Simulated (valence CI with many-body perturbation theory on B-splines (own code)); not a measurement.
## From CI to CI+MBPT in Hs44+

Computed by valence CI with perturbative core correlation (CI+MBPT): four valence electrons over a frozen Dirac-Fock core [Kr] 4d10 4f14, radial functions for each j: 11 s, 11 p, 9 d, 7 f, 5 g, 2 h, 1 i, with the one-electron correlation potential Σ1, the two-electron term Σ2, the three-electron term Σ3, Breit, model QED; selected CI, second order for the rest (own B-spline code, finite nucleus).

The last digits are not significant, and no measured levels were compared; by estimate large intervals hold to a few tenths of a per cent, small ones and those within an open d or f shell to about a per cent. The list stops below the first excitations out of the core. The start configuration was taken from a lighter ion of the sequence.

Each rung adds one term. CI alone is the Dirac-Coulomb CI over the frozen core; QED comes last and gives the full result, which names the levels. Energies are above (5s^2 5p1/2^2) J=0 on the same rung, in eV.

Levels are named by their leading jj configuration (3d3/2^4 stands for four electrons in 3d with j = 3/2), which in mixed levels can hold well under half, so a name can repeat and another be missing.

| Level | CI alone | Σ1 | Σ2 | Σ3 | Breit | QED | Full |
| --- | --- | --- | --- | --- | --- | --- | --- |
| (5s^2 5p1/2 5p3/2) J=1 | 207.28 | +1.038 | +0.705 | +0.044 | -2.271 | +0.020 | 206.82 |
| (5s^2 5p1/2 5p3/2) J=2 | 210.73 | +1.039 | +0.612 | +0.031 | -2.287 | +0.019 | 210.14 |
| (5s 5p1/2^2 5p3/2) J=2 | 310.19 | +0.958 | +0.913 | +0.054 | -0.968 | -1.490 | 309.66 |
| (5s 5p1/2^2 5p3/2) J=1 | 322.42 | +0.968 | -0.113 | +0.029 | -0.982 | -1.466 | 320.85 |

The middle columns are the shifts that each term adds.

How does the ionisation energy move along the ladder, and which term matters most?

CI alone 1965.1, + Σ1 1968.6, + Σ2 1970.0, + Σ3 1969.9, + Breit 1966.0, + QED 1965.7 eV. The largest step is Breit, -3.8 eV, with Σ1 about as large (3.5).

Run time: the run behind this needed 92 s (wall time) on one thread of Intel Xeon Platinum 8488C (Sapphire Rapids). The host was shared, so the time is rough.
